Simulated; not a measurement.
Consider the substitution at a C–Si bond: `FC[SiH]1[SiH2][Se]1` + `CCO` → `CCOCF` + `[SiH2]1[SiH2][Se]1`.

Computed with an electronic-structure code on PBE0-D4/def2-TZVP structures; ΔE is electronic, products minus reactants. CBS: MP2 limit from def2 TZ/QZ plus the TZ coupled-cluster correction, frozen cores. Functionals use def2-TZVPP. For Se outer-core shells are correlated without core-valence functions, which leaves a few kJ/mol of doubt a bond. Scalar relativity is left out up to krypton. Each species was taken in one conformer, which may not be the lowest.

(1) Is it downhill or uphill in electronic energy at CCSD(T)/CBS, and by how much? (Best estimate.)

(2) What do these levels give: PBE, r2SCAN, CCSD/def2-TZVPP, CCSD(T)/def2-TZVPP, SCS-MP2/def2-QZVPP, HF/CBS(def2)? (An estimate is asked.)

Largest T1 diagnostic among the species: 0.012.

Results:

(1) The calculation gave: Uphill: ΔE = +2.7 kcal/mol.

(2) The calculation gave: PBE 2.5, r2SCAN 1.6, CCSD/def2-TZVPP 1.4, CCSD(T)/def2-TZVPP 1.5, SCS-MP2/def2-QZVPP 2.4, HF/CBS(def2) -1.1 kcal/mol.

The D4 term adds +0.7 kcal/mol with B3LYP and +0.4 kcal/mol with PBE0; it sums over pairs of atoms, weighted by their polarisabilities, and B3LYP, whose exchange is more repulsive, gets the larger term. In def2-TZVPP, CCSD(T) changes the Hartree–Fock value by +2.7 kcal/mol (the triples alone add +0.1 kcal/mol) and MP2 changes it by +3.7 kcal/mol.

B3LYP here is the variant with VWN-RPA as its local correlation; programs differ in this.

Wall times of runs on species here (7 to 12 atoms): PBE0-D4/def2-TZVPP single point (4 runs), 1.9 to 3.9 s each; MP2/def2-QZVPP single point (4 runs), 15 to 25 s each; CCSD(T)/def2-TZVPP single point (4 runs), 30 s to 4.1 min each; PBE0-D4/def2-TZVP vibrational analysis (3 runs), 63 s to 1.7 min each. They ran on 2 to 4 threads of Arm Neoverse V2 (where recorded). Some hosts were shared, so the times are rough. The program was a development build.
